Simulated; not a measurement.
`CC[SiH2]F` and `F[SiH2]C[SiH3]` differ in one atom or group.

PBE0-D4/def2-TZVP geometries, multiplicity 1. Each molecule was computed in one conformer, which needn't be the lowest.

| property | `CC[SiH2]F` |
| --- | --- |
| LUMO energy (ωB97M-V/def2-TZVPP) / eV | 2.12 |
| HOMO–LUMO gap (ωB97M-V/def2-TZVPP) / eV | 12.99 |
| HOMO energy (PBE/def2-TZVPP) / eV | -7.27 |
| HOMO energy (ωB97M-V/def2-TZVPP) / eV | -10.86 |
| HOMO–LUMO gap (PBE0/def2-TZVPP) / eV | 9.07 |
| LUMO energy (PBE/def2-TZVPP) / eV | -0.43 |

**Question.** What does the change do to each property? (An estimate is asked.)

**Answer.** Computed: 
```json
{"property": "LUMO energy (ωB97M-V/def2-TZVPP) / eV", "`F[SiH2]C[SiH3]`": "1.85", "shift": "-0.27"}
{"property": "HOMO–LUMO gap (ωB97M-V/def2-TZVPP) / eV", "`F[SiH2]C[SiH3]`": "12.94", "shift": "-0.05"}
{"property": "HOMO energy (PBE/def2-TZVPP) / eV", "`F[SiH2]C[SiH3]`": "-7.60", "shift": "-0.33"}
{"property": "HOMO energy (ωB97M-V/def2-TZVPP) / eV", "`F[SiH2]C[SiH3]`": "-11.10", "shift": "-0.24"}
{"property": "HOMO–LUMO gap (PBE0/def2-TZVPP) / eV", "`F[SiH2]C[SiH3]`": "9.10", "shift": "0.03"}
{"property": "LUMO energy (PBE/def2-TZVPP) / eV", "`F[SiH2]C[SiH3]`": "-0.67", "shift": "-0.24"}
```

Positive LUMOs are unbound, so they and the gaps depend on the basis.

Wall times of runs on species here (11 atoms): PBE0-D4/def2-TZVPP single point (2 runs), 2.2 to 3 s each on 2 to 4 threads; PBE0-D4/def2-TZVP vibrational analysis, 1.7 min on one NVIDIA H100 GPU, with 2 threads. They ran on AMD EPYC 7R13 or Arm Neoverse V2. The hosts and some GPUs were shared with other jobs. The program was a development build.
